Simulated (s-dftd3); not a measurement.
Al2Br2Cl4, singlet, at a GFN2-xTB geometry (such geometries of metal compounds can be far from the true shape); D3(op) for blyp in s-dftd3.

The s-dftd3 input:
```
$ s-dftd3 mol.xyz --op blyp --json dftd3.json --noedisp --grad

# file mol.xyz
8

Al     1.71715213     0.00333849    -0.11548338
Al    -1.68837501    -0.00361759     0.12500865
Br    -0.02291585     1.78139618    -0.45752693
Cl     2.08897660     0.00004350     1.87081272
Cl     2.81622403     0.01114722    -1.80459514
Br    -0.01360795    -1.78373263    -0.45021681
Cl    -1.77749826     0.00983099     2.14378603
Cl    -3.01360150    -0.01850979    -1.39326023
```

Problem. What does s-dftd3 print? Leave out banner, timings and long lists.

Solution. 
```
-----------------------------------
 s i m p l e   D F T - D 3  v1.4.0
-----------------------------------

Optimized power damping: blyp-D3(op)
--------------------
   s6        1.0000
   s8        1.3187
   s9        0.0000
   a1        0.4250
   a1        3.5000
  alp       14.0000
 beta        2.0000
--------------------

Dispersion energy:      -3.2906814942995E-02 Eh

Gradient norm:           5.4290691651573E-03 Eh/a0
--------------------------------------------------
     #    Z           dE/dx      dE/dy      dE/dz
--------------------------------------------------
     1   13 Al    2.286E-04 -1.028E-06 -3.127E-04
     2   13 Al   -2.703E-04 -1.639E-07 -2.777E-04
     3   35 Br   -3.864E-05  1.814E-03 -4.776E-04
     4   17 Cl    2.061E-03 -2.518E-06  1.690E-03
     5   17 Cl    1.606E-03  7.955E-06 -1.176E-03
     6   35 Br   -2.894E-05 -1.817E-03 -4.703E-04
     7   17 Cl   -1.803E-03  1.148E-05  1.963E-03
     8   17 Cl   -1.755E-03 -1.290E-05 -9.388E-04
--------------------------------------------------

Virial:
--------------------------------------------------
      component           x          y          z
--------------------------------------------------
          x       3.434E-02  3.265E-05 -9.298E-04
          y       3.265E-05  1.223E-02  2.196E-05
          z      -9.298E-04  2.196E-05  2.123E-02
--------------------------------------------------

[Info] JSON dump of results written to 'dftd3.json'
```
